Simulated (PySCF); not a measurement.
**Correlation energy of Fe (iron, neutral)**

[Ar] 3d5 4s2 5s1, high-spin 7S determinant (an excited configuration). Computed with PySCF 2.14 in x2c-TZVPPall with one added diffuse shell each of s, p, d, f type (7s6p5d3f1g, 80 functions), with scalar relativity by spin-free X2C-1e. Frozen: [Ar]; 8 electrons correlated.

```
  level  correlation energy (mhartree)
   CCSD                        -139.89
    (T)                          -3.89
CCSD(T)                        -143.78
```

Diagnostics: T1 = 0.017, D1 = 0.0570, largest double amplitude 0.087.

The outer electron is Rydberg-like, and this basis confines it to a smaller radius and binds it less than a complete one would.

Cost of the coupled-cluster step: about 24 core-seconds, for 8 correlated electrons.
